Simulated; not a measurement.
Two isomers of CH6FNO2Si: A = `NC(O)(F)[SiH2]O`, B = `NCO[SiH](O)F`.

Gas-phase electronic energies from the program, PBE0-D4/def2-TZVP geometries. CCSD(T)/CBS adds triple-zeta CCSD(T) − MP2 to the extrapolated MP2 energy (def2 sets, frozen cores). DFT in def2-TZVPP. B3LYP here is the variant with VWN-RPA as its local correlation; programs differ in this. Each species was taken in one conformer, which may not be the lowest.

A:

```xyz
12

N     0.040   -1.752    0.642
C     0.458   -0.550    0.022
O     1.499    0.051    0.722
F     0.956   -0.904   -1.238
Si   -0.991    0.665   -0.272
O    -0.303    2.132   -0.601
H    -0.309   -1.563    1.573
H     0.826   -2.391    0.718
H     1.640    0.937    0.364
H    -1.764    0.799    0.987
H    -1.845    0.201   -1.392
H    -0.207    2.375   -1.523
```

B:

Z-matrix (Å, degrees):
```
C
O 1 1.433
N 1 1.415 2 112.8
H 1 1.094 2 108.2 3 -120.8
H 1 1.095 2 109.3 3 121.2
Si 2 1.623 1 125.7 3 -159.5
H 3 1.012 1 111.4 2 -60.0
H 3 1.012 1 111.5 2 61.1
O 6 1.627 2 114.1 1 -66.1
F 6 1.588 2 104.6 1 173.5
H 6 1.472 2 112.5 1 54.4
H 9 0.959 6 119.2 2 -59.5
```

(1) Which isomer does CCSD(T)/CBS put lower? Give the gap. (Best estimate.)

(2) Give E(B) − E(A) in kcal/mol with PBE-D4, CCSD/def2-TZVPP, B2PLYP, r2SCAN-D4, B3LYP-D4, MP2/def2-TZVPP, ωB97M-V. (Best estimate.)

Largest T1 diagnostic: 0.012.

Answers

(1) The program gave: B, by 78.7 kcal/mol.

(2) The calculation gave: PBE-D4 -70.3, CCSD/def2-TZVPP -79.2, B2PLYP -78.8, r2SCAN-D4 -75.6, B3LYP-D4 -76.4, MP2/def2-TZVPP -80.6, ωB97M-V -75.6. None reverses the order clearly.

From PBE to PBE0 (25 % exact exchange), in def2-TZVPP and without D4, E(B) − E(A) moves by −3.2 kcal/mol. The D4 term adds +0.8 kcal/mol with B3LYP and +0.4 kcal/mol with PBE0; it sums over pairs of atoms, weighted by their polarisabilities, and B3LYP, whose exchange is more repulsive, gets the larger term.

Wall-clock times of runs on species here (12 atoms): PBE-D4/def2-TZVPP single point (2 runs), 3.3 to 6 s each; PBE0-D4/def2-TZVPP single point (2 runs), 4.1 to 8 s each; r2SCAN-D4/def2-TZVPP single point (2 runs), 6.5 to 9.5 s each; wB97M-V/def2-TZVPP single point (2 runs), 15 to 23 s each; PBE0-D4/def2-TZVP relaxation (2 runs), 87 s to 1.8 min each; CCSD(T)/def2-TZVPP single point (2 runs), 7.4 to 7.6 min each. They ran on 4 threads of Arm Neoverse V1 or Intel Xeon at 2.5 GHz. The hosts were shared with other jobs. The program was a development build.
